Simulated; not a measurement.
Question: Isoelectronic series with 82 electrons, all held in the configuration [Hg] 6p2, which need not be the ground one along the series. Method: non-relativistic Kohn-Sham, PBEsol, spin-polarised, spherical densities, point nucleus; open shells are filled with parallel spins first (spin-orbit coupling, left out, can overturn this in heavy ions); computed with a radial shooting solver on a logarithmic mesh with Libxc functionals. Total energies (hartree) and orbital eigenvalues (hartree) (* marks an orbital that is empty in some or all of the ions):

| ion | E (hartree) | 6p down* | 6p up | 6s down |
|---|---|---|---|---|
| Pb | -19523.1776 | -0.10655 | -0.15225 | -0.32272 |
| Fr5+ | -22469.3193 | -2.05649 | -2.13421 | -2.50425 |
| U10+ | -25639.5878 | -5.02876 | -5.12738 | -5.68415 |
| No20+ | -32648.2307 | -13.44443 | -13.57766 | -14.49514 |
| Bh25+ | -36485.6027 | -18.80052 | -18.94959 | -20.04520 |
| Cn30+ | -40544.6272 | -24.89541 | -25.05981 | -26.33308 |
| Ts35+ | -44825.1251 | -31.71816 | -31.89754 | -33.34834 |

Estimate the row of Bk15+.

Answer: E (hartree) -29032.7655; 6p down* -8.84415; 6p up -8.96076; 6s down -9.69905.

Run times: 8 timed runs behind this needed 0.15 to 0.17 s of wall time each (median 0.17 s), on one thread (processor not recorded).
